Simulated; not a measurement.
# Nudged elastic band run: C$_{4}$H$_{12}$AlF

input.yaml

```yaml
crystal:
  periodic: [false, false, false]
  atoms:
    - { symbol: Al, position_ang: [0.011145, -0.154012, 0.18995] }
    - { symbol: C, position_ang: [0.078857, 0.095293, 2.178104] }
    - { symbol: H, position_ang: [-0.806296, -0.341661, 2.64877] }
    - { symbol: H, position_ang: [0.933773, -0.440338, 2.601836] }
    - { symbol: C, position_ang: [0.176772, 1.56837, 2.621343] }
    - { symbol: H, position_ang: [0.213609, 1.674444, 3.702889] }
    - { symbol: H, position_ang: [1.069835, 2.043886, 2.223394] }
    - { symbol: H, position_ang: [-0.676897, 2.145076, 2.273608] }
    - { symbol: C, position_ang: [1.69971, 0.007553, -0.83908] }
    - { symbol: H, position_ang: [1.675583, -0.562201, -1.76712] }
    - { symbol: H, position_ang: [1.889698, 1.043717, -1.121325] }
    - { symbol: H, position_ang: [2.572439, -0.325417, -0.278834] }
    - { symbol: C, position_ang: [-1.730456, 0.070229, -0.733423] }
    - { symbol: H, position_ang: [-2.573473, -0.278294, -0.138333] }
    - { symbol: H, position_ang: [-1.923378, 1.119996, -0.957395] }
    - { symbol: H, position_ang: [-1.767095, -0.457637, -1.68529] }
    - { symbol: F, position_ang: [-0.019495, -2.304232, 0.475281] }
    - { symbol: H, position_ang: [0.016368, -2.474573, 1.379325] }
basis:
  gaussian: { orbitals: "6-31G*" }
hamiltonian:
  xc: hf
neb:
  order_check: false
  images: 5
  f_tol: 0.03
  max_iterations: 60
  final_atoms:
    - { symbol: Al, position_ang: [-0.04033265, -0.54486939, -0.761762] }
    - { symbol: C, position_ang: [0.18407553, -0.3253888, 3.40853769] }
    - { symbol: H, position_ang: [-0.63405062, -0.4270187, 4.11495014] }
    - { symbol: H, position_ang: [1.1128613, -0.38705372, 3.9673004] }
    - { symbol: C, position_ang: [0.08901413, 0.9978809, 2.64920991] }
    - { symbol: H, position_ang: [0.12211574, 1.84804131, 3.32288741] }
    - { symbol: H, position_ang: [0.91519643, 1.11188232, 1.95037066] }
    - { symbol: H, position_ang: [-0.84175641, 1.06618068, 2.09084224] }
    - { symbol: C, position_ang: [1.73076308, 0.07976674, -1.33583152] }
    - { symbol: H, position_ang: [2.14416777, -0.58247247, -2.09631235] }
    - { symbol: H, position_ang: [1.70813141, 1.08104633, -1.75933143] }
    - { symbol: H, position_ang: [2.44205974, 0.08354708, -0.51228673] }
    - { symbol: C, position_ang: [-1.77264266, 0.26623997, -1.20586147] }
    - { symbol: H, position_ang: [-2.51284875, 0.09759292, -0.42754239] }
    - { symbol: H, position_ang: [-1.69983181, 1.33859181, -1.37182276] }
    - { symbol: H, position_ang: [-2.17635401, -0.16758574, -2.12061295] }
    - { symbol: F, position_ang: [-0.07512385, -1.93583199, 0.13057993] }
    - { symbol: H, position_ang: [0.14525463, -1.17035026, 2.73038522] }
  initial_path:
    images:
      - { positions_ang: [[0.011145, -0.154012, 0.18995], [0.078857, 0.095293, 2.178104], [-0.806296, -0.341661, 2.64877], [0.933773, -0.440338, 2.601836], [0.176772, 1.56837, 2.621343], [0.213609, 1.674444, 3.702889], [1.069835, 2.043886, 2.223394], [-0.676897, 2.145076, 2.273608], [1.69971, 0.007553, -0.83908], [1.675583, -0.562201, -1.76712], [1.889698, 1.043717, -1.121325], [2.572439, -0.325417, -0.278834], [-1.730456, 0.070229, -0.733423], [-2.573473, -0.278294, -0.138333], [-1.923378, 1.119996, -0.957395], [-1.767095, -0.457637, -1.68529], [-0.019495, -2.304232, 0.475281], [0.016368, -2.474573, 1.379325]] }
      - { positions_ang: [[0.00821881, -0.1042156, 0.12688104], [0.04998221, 0.06730628, 2.22562471], [-0.87441177, -0.3244073, 2.66213649], [0.87395783, -0.52734006, 2.63436031], [0.22295075, 1.51563012, 2.68751987], [0.44541715, 1.56360543, 3.72031508], [1.0137076, 2.01342354, 2.16522212], [-0.66070749, 2.08311044, 2.52256618], [1.70401581, -0.00183989, -0.88495627], [1.79614597, -0.73138038, -1.55750697], [1.78751979, 0.85626842, -1.40026978], [2.54247625, -0.04449112, -0.31429803], [-1.72006718, 0.04609651, -0.81952852], [-2.47082821, -0.49487138, -0.34510123], [-2.04892654, 1.04095288, -0.8699435], [-1.67558189, -0.29174466, -1.81734767], [-0.10147897, -2.1595069, 0.53016197], [-0.05169112, -2.07639732, 1.50786421]] }
      - { positions_ang: [[0.00529262, -0.0544192, 0.06381208], [0.02110742, 0.03931956, 2.27314541], [-0.94252755, -0.3071536, 2.67550298], [0.81414266, -0.61434212, 2.66688462], [0.2691295, 1.46289025, 2.75369674], [0.6772253, 1.45276686, 3.73774117], [0.95758019, 1.98296107, 2.10705023], [-0.64451798, 2.02114487, 2.77152436], [1.70832161, -0.01123279, -0.93083254], [1.91670894, -0.90055976, -1.34789394], [1.68534158, 0.66881984, -1.67921456], [2.5125135, 0.23643476, -0.34976207], [-1.70967837, 0.02196402, -0.90563404], [-2.36818342, -0.71144876, -0.55186946], [-2.17447507, 0.96190976, -0.782492], [-1.58406878, -0.12585232, -1.94940533], [-0.18346293, -2.0147818, 0.58504295], [-0.11975023, -1.67822164, 1.63640341]] }
      - { positions_ang: [[0.00236644, -0.0046228, 0.00074312], [-0.00776737, 0.01133284, 2.32066612], [-1.01064332, -0.2898999, 2.68886947], [0.75432749, -0.70134418, 2.69940892], [0.31530826, 1.41015037, 2.81987361], [0.90903344, 1.34192829, 3.75516725], [0.90145279, 1.95249861, 2.04887835], [-0.62832847, 1.95917931, 3.02048254], [1.71262742, -0.02062568, -0.97670881], [2.03727191, -1.06973914, -1.13828091], [1.58316337, 0.48137126, -1.95815934], [2.48255076, 0.51736063, -0.3852261], [-1.69928955, -0.00216847, -0.99173957], [-2.26553863, -0.92802614, -0.75863769], [-2.30002361, 0.88286664, -0.69504051], [-1.49255567, 0.04004002, -2.081463], [-0.2654469, -1.8700567, 0.63992392], [-0.18780935, -1.28004596, 1.76494262]] }
      - { positions_ang: [[-0.01186659, -0.184705, -0.25342525], [0.05618027, -0.1009077, 2.68328998], [-0.88511242, -0.33560617, 3.16422969], [0.87383876, -0.59658069, 3.12203942], [0.23987688, 1.27272721, 2.76298571], [0.64672754, 1.51063263, 3.61107397], [0.906034, 1.67229318, 2.01604246], [-0.69947112, 1.6615131, 2.71060244], [1.71867264, 0.01283846, -1.09641638], [2.07290386, -0.90731692, -1.45762473], [1.62481938, 0.68126295, -1.89188337], [2.46905375, 0.37275612, -0.42757965], [-1.72374059, 0.08730101, -1.06311353], [-2.34797534, -0.58615312, -0.64827259], [-2.09995968, 1.03477503, -0.92063459], [-1.72048845, -0.02916856, -2.09451299], [-0.20200588, -1.8919818, 0.47014259], [-0.07678802, -1.24348073, 2.08675682]] }
      - { positions_ang: [[-0.02609962, -0.36478719, -0.50759363], [0.1201279, -0.21314825, 3.04591383], [-0.75958152, -0.38131243, 3.63958991], [0.99335003, -0.49181721, 3.54466991], [0.16444551, 1.13530406, 2.70609781], [0.38442164, 1.67933697, 3.46698069], [0.91061522, 1.39208775, 1.98320656], [-0.77061376, 1.36384689, 2.40072234], [1.72471786, 0.0463026, -1.21612395], [2.10853582, -0.74489469, -1.77696854], [1.66647539, 0.88115464, -1.8256074], [2.45555675, 0.2281516, -0.46993319], [-1.74819163, 0.17677049, -1.1344875], [-2.43041204, -0.2442801, -0.53790749], [-1.89989574, 1.18668342, -1.14622867], [-1.94842123, -0.09837715, -2.10756297], [-0.13856486, -1.91390689, 0.30036126], [0.0342333, -1.20691549, 2.40857102]] }
      - { positions_ang: [[-0.04033265, -0.54486939, -0.761762], [0.18407553, -0.3253888, 3.40853769], [-0.63405062, -0.4270187, 4.11495014], [1.1128613, -0.38705372, 3.9673004], [0.08901413, 0.9978809, 2.64920991], [0.12211574, 1.84804131, 3.32288741], [0.91519643, 1.11188232, 1.95037066], [-0.84175641, 1.06618068, 2.09084224], [1.73076308, 0.07976674, -1.33583152], [2.14416777, -0.58247247, -2.09631235], [1.70813141, 1.08104633, -1.75933143], [2.44205974, 0.08354708, -0.51228673], [-1.77264266, 0.26623997, -1.20586147], [-2.51284875, 0.09759292, -0.42754239], [-1.69983181, 1.33859181, -1.37182276], [-2.17635401, -0.16758574, -2.12061295], [-0.07512385, -1.93583199, 0.13057993], [0.14525463, -1.17035026, 2.73038522]] }
```

Launched with:

```bash
$ dft run input.yaml --threads 2 --pin off --max-ram 3072MiB --backend cpu --events-out ev --progress --plain --runs-dir out
```

Output, in part (warnings, iteration lines, the closing report on the highest movable image, with atoms numbered from 0):

```
NEB end point (image 0): max|allowed force component| = 3.089e-3 eV/Å (the criterion of neb.relax_end_points is 1.000e-2)
NEB end point (image 6): max|allowed force component| = 1.490e-2 eV/Å (the criterion of neb.relax_end_points is 1.000e-2)
NEB iter   1: max|band force component| = 1.029e1 eV/Å  barrier→ = 2.3446 eV  barrier← = 4.7899 eV  Δτ_max = 0.1999 Å  (221 SCF iters)
NEB iter   2: max|band force component| = 3.763e0 eV/Å  barrier→ = 1.4740 eV  barrier← = 3.9193 eV  Δτ_max = 0.2000 Å  (147 SCF iters)
NEB iter   3: max|band force component| = 2.512e0 eV/Å  barrier→ = 0.8376 eV  barrier← = 3.2828 eV  Δτ_max = 0.2000 Å  (147 SCF iters)
NEB iter   4: max|band force component| = 6.162e0 eV/Å  barrier→ = 0.4330 eV  barrier← = 2.8782 eV  Δτ_max = 0.1003 Å  (144 SCF iters)
NEB iter   5: max|band force component| = 4.170e0 eV/Å  barrier→ = 0.2023 eV  barrier← = 2.6476 eV  Δτ_max = 0.1015 Å  (148 SCF iters)
NEB iter   6: max|band force component| = 1.842e0 eV/Å  barrier→ = 0.1251 eV  barrier← = 2.5704 eV  Δτ_max = 0.2000 Å  (145 SCF iters)
NEB iter   7: max|band force component| = 7.864e-1 eV/Å  barrier→ = 0.0525 eV  barrier← = 2.4978 eV  Δτ_max = 0.1489 Å  (140 SCF iters)
NEB iter   8: max|band force component| = 5.026e-1 eV/Å  barrier→ = 0.0320 eV  barrier← = 2.4773 eV  Δτ_max = 0.1305 Å  (144 SCF iters)
NEB iter   9: max|band force component| = 1.659e-1 eV/Å  barrier→ = 0.0232 eV  barrier← = 2.4685 eV  CI = image 1  Δτ_max = 0.1839 Å  (145 SCF iters)
NEB iter  10: max|band force component| = 9.128e-2 eV/Å  barrier→ = 0.0237 eV  barrier← = 2.4690 eV  CI = image 1  Δτ_max = 0.1015 Å  (141 SCF iters)
NEB iter  11: max|band force component| = 9.731e-2 eV/Å  barrier→ = 0.0208 eV  barrier← = 2.4661 eV  CI = image 1  Δτ_max = 0.0510 Å  (145 SCF iters)
NEB iter  12: max|band force component| = 1.145e-1 eV/Å  barrier→ = 0.0204 eV  barrier← = 2.4657 eV  CI = image 1  Δτ_max = 0.0254 Å  (142 SCF iters)
NEB iter  13: max|band force component| = 8.699e-2 eV/Å  barrier→ = 0.0201 eV  barrier← = 2.4654 eV  CI = image 1  Δτ_max = 0.0507 Å  (146 SCF iters)
NEB iter  14: max|band force component| = 9.049e-2 eV/Å  barrier→ = 0.0193 eV  barrier← = 2.4646 eV  CI = image 1  Δτ_max = 0.1014 Å  (143 SCF iters)
NEB iter  15: max|band force component| = 5.123e-2 eV/Å  barrier→ = 0.0158 eV  barrier← = 2.4611 eV  CI = image 1  Δτ_max = 0.1011 Å  (143 SCF iters)
NEB iter  16: max|band force component| = 9.261e-2 eV/Å  barrier→ = 0.0146 eV  barrier← = 2.4599 eV  CI = image 1  Δτ_max = 0.0507 Å  (144 SCF iters)
NEB iter  17: max|band force component| = 1.085e-1 eV/Å  barrier→ = 0.0139 eV  barrier← = 2.4592 eV  CI = image 1  Δτ_max = 0.0507 Å  (145 SCF iters)
NEB iter  18: max|band force component| = 1.155e-1 eV/Å  barrier→ = 0.0130 eV  barrier← = 2.4582 eV  CI = image 1  Δτ_max = 0.1013 Å  (146 SCF iters)
NEB iter  19: max|band force component| = 3.496e-1 eV/Å  barrier→ = 0.0106 eV  barrier← = 2.4558 eV  CI = image 1  Δτ_max = 0.0508 Å  (144 SCF iters)
NEB iter  20: max|band force component| = 1.248e-1 eV/Å  barrier→ = 0.0094 eV  barrier← = 2.4547 eV  CI = image 1  Δτ_max = 0.1011 Å  (144 SCF iters)
NEB iter  21: max|band force component| = 1.370e-1 eV/Å  barrier→ = 0.0075 eV  barrier← = 2.4527 eV  CI = image 1  Δτ_max = 0.1975 Å  (144 SCF iters)
NEB iter  22: max|band force component| = 2.029e-1 eV/Å  barrier→ = 0.0058 eV  barrier← = 2.4511 eV  CI = image 1  Δτ_max = 0.1972 Å  (128 SCF iters)
NEB iter  23: max|band force component| = 2.474e0 eV/Å  barrier→ = 0.0060 eV  barrier← = 2.4513 eV  CI = image 2  Δτ_max = 0.2000 Å  (139 SCF iters)
NEB iter  24: max|band force component| = 1.607e0 eV/Å  barrier→ = 0.2370 eV  barrier← = 2.6823 eV  CI = image 1  Δτ_max = 0.1982 Å  (129 SCF iters)
NEB iter  25: max|band force component| = 5.722e-1 eV/Å  barrier→ = 0.0283 eV  barrier← = 2.4736 eV  CI = image 1  Δτ_max = 0.0699 Å  (142 SCF iters)
NEB iter  26: max|band force component| = 2.388e0 eV/Å  barrier→ = 0.0075 eV  barrier← = 2.4528 eV  CI = image 2  Δτ_max = 0.2000 Å  (141 SCF iters)
NEB iter  27: max|band force component| = 1.972e0 eV/Å  barrier→ = 0.3115 eV  barrier← = 2.7568 eV  CI = image 1  Δτ_max = 0.1987 Å  (129 SCF iters)
NEB iter  28: max|band force component| = 7.980e-1 eV/Å  barrier→ = 0.0461 eV  barrier← = 2.4913 eV  CI = image 1  Δτ_max = 0.0817 Å  (143 SCF iters)
NEB iter  29: max|band force component| = 2.289e0 eV/Å  barrier→ = 0.0094 eV  barrier← = 2.4546 eV  CI = image 2  Δτ_max = 0.2000 Å  (137 SCF iters)
NEB iter  30: max|band force component| = 2.024e0 eV/Å  barrier→ = 0.3264 eV  barrier← = 2.7717 eV  CI = image 1  Δτ_max = 0.1882 Å  (137 SCF iters)
NEB iter  31: max|band force component| = 2.159e0 eV/Å  barrier→ = 0.0086 eV  barrier← = 2.4538 eV  CI = image 2  Δτ_max = 0.2000 Å  (144 SCF iters)
NEB iter  32: max|band force component| = 1.906e0 eV/Å  barrier→ = 0.2896 eV  barrier← = 2.7349 eV  CI = image 1  Δτ_max = 0.1854 Å  (137 SCF iters)
NEB iter  33: max|band force component| = 2.027e0 eV/Å  barrier→ = 0.0082 eV  barrier← = 2.4535 eV  CI = image 2  Δτ_max = 0.2000 Å  (142 SCF iters)
NEB iter  34: max|band force component| = 1.691e0 eV/Å  barrier→ = 0.2515 eV  barrier← = 2.6967 eV  CI = image 1  Δτ_max = 0.1885 Å  (129 SCF iters)
NEB iter  35: max|band force component| = 1.791e0 eV/Å  barrier→ = 0.0085 eV  barrier← = 2.4537 eV  CI = image 2  Δτ_max = 0.2000 Å  (139 SCF iters)
NEB iter  36: max|band force component| = 1.572e0 eV/Å  barrier→ = 0.2113 eV  barrier← = 2.6566 eV  CI = image 1  Δτ_max = 0.1982 Å  (137 SCF iters)
NEB iter  37: max|band force component| = 2.770e-1 eV/Å  barrier→ = 0.0121 eV  barrier← = 2.4574 eV  CI = image 1  Δτ_max = 0.1981 Å  (140 SCF iters)
NEB iter  38: max|band force component| = 5.303e-1 eV/Å  barrier→ = 0.0118 eV  barrier← = 2.4570 eV  CI = image 2  Δτ_max = 0.1971 Å  (144 SCF iters)
NEB iter  39: max|band force component| = 1.740e-1 eV/Å  barrier→ = 0.0151 eV  barrier← = 2.4604 eV  CI = image 2  Δτ_max = 0.0851 Å  (142 SCF iters)
NEB iter  40: max|band force component| = 1.468e-1 eV/Å  barrier→ = 0.0156 eV  barrier← = 2.4609 eV  CI = image 2  Δτ_max = 0.0435 Å  (138 SCF iters)
NEB iter  41: max|band force component| = 7.268e-2 eV/Å  barrier→ = 0.0152 eV  barrier← = 2.4605 eV  CI = image 2  Δτ_max = 0.0241 Å  (138 SCF iters)
NEB iter  42: max|band force component| = 4.452e-2 eV/Å  barrier→ = 0.0151 eV  barrier← = 2.4603 eV  CI = image 2  Δτ_max = 0.0121 Å  (129 SCF iters)
NEB iter  43: max|band force component| = 2.429e-2 eV/Å  barrier→ = 0.0150 eV  barrier← = 2.4603 eV  CI = image 2  Δτ_max = 0.0000 Å  (277 SCF iters)
Total energy: -13600.27010770 eV, -499.8007078639 hartree
Atom 0 at    -0.009836    -0.127823     0.176498 Å, force     0.000509    -0.001433    -0.004899 eV/Å
Atom 1 at     0.070010     0.057285     2.171189 Å, force     0.000895    -0.001828     0.003874 eV/Å
Atom 2 at    -0.848727    -0.324903     2.624971 Å, force    -0.000181     0.000218     0.000719 eV/Å
Atom 3 at     0.879416    -0.553763     2.582496 Å, force    -0.000833     0.000616     0.000060 eV/Å
Atom 4 at     0.276168     1.505004     2.658464 Å, force    -0.000416    -0.000553     0.000131 eV/Å
Atom 5 at     0.311224     1.576217     3.742908 Å, force     0.000037     0.000546    -0.000183 eV/Å
Atom 6 at     1.206320     1.922341     2.280823 Å, force     0.000151     0.000179     0.000095 eV/Å
Atom 7 at    -0.527980     2.155141     2.322388 Å, force    -0.000016     0.000119    -0.000038 eV/Å
Atom 8 at     1.691562    -0.087279    -0.842847 Å, force     0.001134     0.000739     0.002782 eV/Å
Atom 9 at     2.515928    -0.565443    -0.315464 Å, force    -0.000231     0.000599    -0.000167 eV/Å
Atom 10 at     1.605057    -0.572180    -1.814215 Å, force     0.000160    -0.000861    -0.000518 eV/Å
Atom 11 at     2.004469     0.938960    -1.039422 Å, force    -0.000993    -0.000433    -0.001808 eV/Å
Atom 12 at    -1.730653     0.258779    -0.737771 Å, force    -0.008307     0.004590    -0.005453 eV/Å
Atom 13 at    -2.315685    -0.645325    -0.907334 Å, force     0.001283    -0.006980     0.001575 eV/Å
Atom 14 at    -2.361938     0.928770    -0.155437 Å, force     0.000947     0.002499     0.007296 eV/Å
Atom 15 at    -1.587765     0.721536    -1.712594 Å, force     0.006010     0.000775    -0.002988 eV/Å
Atom 16 at    -0.199374    -2.285138     0.420108 Å, force    -0.001801     0.005888    -0.024007 eV/Å
Atom 17 at    -0.137498    -2.471979     1.318937 Å, force     0.001650    -0.004680     0.023529 eV/Å
Dipole moment:    -0.021626    -0.483283     0.364641 e Å
```

It converged. Neighbouring images differ by up to 2.3 eV, so the band resolves the path poorly. A vibrational analysis at the climbing image gives one clearly imaginary mode, 88i cm⁻¹: a first-order saddle point. The orbitals stay closed-shell, which can raise the energy where a bond breaks towards radicals; this wasn't checked here.

Final band (atoms are numbered from 1 in the order of the input):

| image | path coordinate (Å) | energy (kcal/mol) | Al1–C2 (Å) | F17–H18 (Å) | C2–H18 (Å) |
| --- | --- | --- | --- | --- | --- |
| 0 | 0.00 | 0.0 | 2.00 | 0.92 | 2.69 |
| 1 | 2.53 | 0.3 | 2.01 | 0.92 | 2.68 |
| 2 | 5.05 | 0.3 | 2.00 | 0.92 | 2.68 |
| 3 | 7.62 | -53.3 | 3.35 | 2.39 | 1.09 |
| 4 | 10.19 | -56.4 | 4.19 | 2.74 | 1.08 |
| 5 | 12.75 | -56.3 | 4.28 | 2.71 | 1.08 |
| 6 | 15.32 | -56.4 | 4.18 | 2.72 | 1.08 |

Run time: 7.7 min on 2 threads of AMD EPYC 7R43 64-Core Processor (Zen 3), with other jobs on the host, peak memory 0.32 GiB.
